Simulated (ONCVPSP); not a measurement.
**Pseudopotential generation for berkelium (Bk): ONCV, PBE, scalar-relativistic.**

Input for ONCVPSP 4.0.1:

```
# ATOM AND REFERENCE CONFIGURATION
# atsym  z   nc   nv     iexc    psfile
  Bk 97.00   12    5        4      upf
#
#   n    l    f
    1    0    2.00
    2    0    2.00
    2    1    6.00
    3    0    2.00
    3    1    6.00
    3    2   10.00
    4    0    2.00
    4    1    6.00
    4    2   10.00
    4    3   14.00
    5    0    2.00
    5    1    6.00
    5    2   10.00
    5    3    9.00
    6    0    2.00
    6    1    6.00
    7    0    2.00
#
# PSEUDOPOTENTIAL AND OPTIMIZATION
# lmax
    3
#
#   l,   rc,      ep,       ncon, nbas, qcut
    0    2.05    0.00    4    8    6.90
    1    2.05    0.00    3    7    8.40
    2    1.25    0.00    3    8   11.30
    3    1.55    0.00    3    7   11.60
#
# LOCAL POTENTIAL
# lloc, lpopt,  rc(5),   dvloc0
    4    5    0.90    2.00
#
# VANDERBILT-KLEINMAN-BYLANDER PROJECTORs
# l, nproj, debl
    0    2    2.80
    1    2    1.90
    2    1    3.50
    3    2    3.80
#
# MODEL CORE CHARGE
# icmod, fcfact, rcfact
    3    4.25    1.55
#
# LOG DERIVATIVE ANALYSIS
# epsh1, epsh2, depsh
   -6.00    5.00    0.04
#
# OUTPUT GRID
# rlmax, drl
    6.00    0.01
#
# TEST CONFIGURATIONS
# ncnf
    4
# nvcnf
#   n    l    f
    5
    5    2   10.00
    5    3    9.00
    6    0    2.00
    6    1    6.00
    7    0    1.00
#
    5
    5    2   10.00
    5    3    9.00
    6    0    2.00
    6    1    6.00
    7    0    0.00
#
    5
    5    2   10.00
    5    3    8.00
    6    0    2.00
    6    1    6.00
    7    0    0.00
#
    6
    5    2   10.00
    5    3    8.00
    6    0    2.00
    6    1    6.00
    7    0    1.00
    6    2    1.00
#
```

Command:

```bash
oncvpsp.x < Bk.dat > Bk.out
```

Output (shortened: citation, most of the input echo, consistency checks and plot data are left out):

```
[... start of the log left out ...]
    Energy error per electron        Cutoff
         Ha          eV             Ha
         0.01000     0.27211       11.95
         0.00100     0.02721       15.44
         0.00010     0.00272       18.10
         0.00001     0.00027       20.24

Calculating optimized projector #   2

 for l=   0

    Fraction of norm inside rc  0.050798
    Optimizing pswf for qcut=   6.90 a_B^-1,  ecut=  23.80 Ha
    Residual kinetic energy error=  1.07D-07 Ha

    Energy error per electron        Cutoff
         Ha          eV             Ha
         0.01000     0.27211        9.12
         0.00100     0.02721       13.58
         0.00010     0.00272       17.05
         0.00001     0.00027       19.65

   Wellstate for l =  1  n =  8
     eigenvalue =   1.0277
     asymptotic potential =   1.5277
     half-point radius =  5.0698

Calculating optimized projector #   1

 for l=   1

    Fraction of norm inside rc  0.770325
    Optimizing pswf for qcut=   8.41 a_B^-1,  ecut=  35.33 Ha
    Residual kinetic energy error=  7.89D-09 Ha
 ERROR pspot:  first pseudo wave function has node,          program will stop
 ERROR pspot: try changing psp parameters for this l
```

The run stopped because the optimised pseudo-wave of the first projector has a node, so the radial equation cannot be inverted for a potential.

The run took about 0.97 s on one core of a shared server CPU.
